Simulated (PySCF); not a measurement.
Constitutional and geometric isomers with formula C3H6Si. Isolated molecules, 0 K electronic values unless said otherwise. One relaxed conformer stands for each flexible species; it need not be the lowest. Strings in code marks are SMILES.

All values below come from PBE-D3(BJ)/def2-TZVP run with PySCF. All candidates: neutral, multiplicity 1. 

```
Property          Value
-------------  --------
HOMO–LUMO gap   5.74 eV
HOMO           -6.51 eV
LUMO           -0.77 eV
```

Task: Identify which member has these values.
A) `CC#C[SiH3]`
B) `C#C[SiH2]C`
C) `C=C=C[SiH3]`
D) `CC1=C[SiH2]1`

Result: A, `CC#C[SiH3]`. The others give `CC1=C[SiH2]1`: 5.06 eV, -6.06 eV, -1.00 eV; `C=C=C[SiH3]`: 5.15 eV, -6.39 eV, -1.24 eV; `C#C[SiH2]C`: 5.87 eV, -6.89 eV, -1.02 eV
